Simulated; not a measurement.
Consider the formal exchange of groups at the Si–C bond: `C[SiH2]CF` + `[GeH3][c]1ccccc1` → `C[SiH2][GeH3]` + `FCc1ccccc1`.

Computed with an electronic-structure code on PBE0-D4/def2-TZVP structures; ΔE is electronic, products minus reactants. CBS: MP2 limit from def2 TZ/QZ plus the TZ coupled-cluster correction, frozen cores. Functionals use def2-TZVPP. For Ge outer-core shells are correlated without core-valence functions, which leaves a few kJ/mol of doubt a bond. Scalar relativity is left out up to krypton. Each species was taken in one conformer, which may not be the lowest.

`C[SiH2]CF`:

Z-matrix (Å, degrees):
```
C
Si 1 1.866
H 1 1.092 2 111.1
H 1 1.093 2 111.0 3 -120.4
H 1 1.092 2 110.1 3 119.9
C 2 1.896 1 110.5 3 -177.3
H 2 1.488 1 110.8 3 -56.7
H 2 1.491 1 111.4 3 64.3
F 6 1.395 2 110.1 1 56.9
H 6 1.096 2 111.3 1 -62.7
H 6 1.095 2 111.7 1 177.0
```

`[GeH3][c]1ccccc1`:

```xyz
15

Ge   -1.485    0.572    1.949
C    -0.338    0.118    0.446
C    -0.883   -0.175   -0.802
C    -0.066   -0.478   -1.881
C     1.312   -0.494   -1.725
C     1.869   -0.207   -0.487
C     1.048    0.096    0.590
H    -0.813    0.134    3.262
H    -2.841   -0.137    1.795
H    -1.733    2.090    2.010
H    -1.960   -0.173   -0.940
H    -0.506   -0.706   -2.846
H     1.952   -0.732   -2.566
H     2.945   -0.222   -0.358
H     1.498    0.312    1.553
```

`C[SiH2][GeH3]`:

Z-matrix (Å, degrees):
```
C
Si 1 1.875
H 1 1.092 2 110.8
H 1 1.092 2 110.6 3 120.0
H 1 1.092 2 110.8 3 -120.0
Ge 2 2.380 1 111.3 3 59.9
H 2 1.490 1 110.3 3 -179.4
H 2 1.490 1 110.3 3 -60.7
H 6 1.540 2 110.8 1 -59.8
H 6 1.540 2 110.8 1 59.6
H 6 1.539 2 111.6 1 179.9
```

`FCc1ccccc1`:

```xyz
15

F     2.557    1.444   -0.627
C     2.012    0.770    0.444
C     0.641    0.249    0.135
C    -0.060   -0.438    1.120
C    -1.327   -0.934    0.864
C    -1.908   -0.747   -0.383
C    -1.212   -0.062   -1.366
C     0.058    0.435   -1.110
H     2.690   -0.052    0.698
H     1.980    1.464    1.291
H     0.389   -0.588    2.098
H    -1.864   -1.468    1.640
H    -2.900   -1.134   -0.585
H    -1.659    0.089   -2.342
H     0.603    0.971   -1.877
```

Q: Is it downhill or uphill in electronic energy at CCSD(T)/CBS, and by how much? (Estimate.)

A: Computed: Downhill: ΔE = -23.7 kJ/mol.

Q: What do these levels give: revPBE-D4, CAM-B3LYP-D4, ωB97X-V, BLYP, r2SCAN, r2SCAN0? (An estimate is asked.)

A: Computed: revPBE-D4 -31.0, CAM-B3LYP-D4 -27.3, ωB97X-V -28.4, BLYP -27.4, r2SCAN -33.1, r2SCAN0 -34.5 kJ/mol.

Largest T1 diagnostic among the species: 0.011.

Leaving LDA and LC-ωPBE aside and taking each functional with its dispersion term where it has one, the values, not all of them listed here, spread over 11.2 kJ/mol, from PBE0-D4 to BLYP-D4. LDA lies −7.6 kJ/mol from PBE without D4. At CCSD(T), def2-SVP lies −13.5 kJ/mol from the extrapolated value and def2-TZVPP +0.1 kJ/mol.

Wall times of runs on species here (11 to 15 atoms): revPBE-D4/def2-TZVPP single point (4 runs), 1.4 to 8 s each on 2 to 4 threads, plus one NVIDIA H100 GPU for one of the runs; PBE-D4/def2-TZVPP single point (4 runs), 1.7 to 7 s each on 2 to 4 threads, plus one NVIDIA H100 GPU for one of the runs; PBE0-D4/def2-TZVPP single point (4 runs), 1.9 to 12 s each on 2 to 4 threads, plus one NVIDIA H100 GPU for one of the runs; B3LYP-D4/def2-TZVPP single point (4 runs), 3 to 19 s each on 2 to 4 threads, plus one NVIDIA H100 GPU for one of the runs; PBE0-D4/def2-TZVP relaxation (4 runs), 11 to 52 s each on 2 to 4 threads, plus one NVIDIA H100 GPU for one of the runs; PBE0-D4/def2-TZVP vibrational analysis (4 runs), 82 s to 10 min each on 2 to 4 threads, plus one NVIDIA H100 GPU for one of the runs. They ran on various AMD EPYC and Arm Neoverse processors. The hosts and some GPUs were shared with other jobs. The program was a development build.
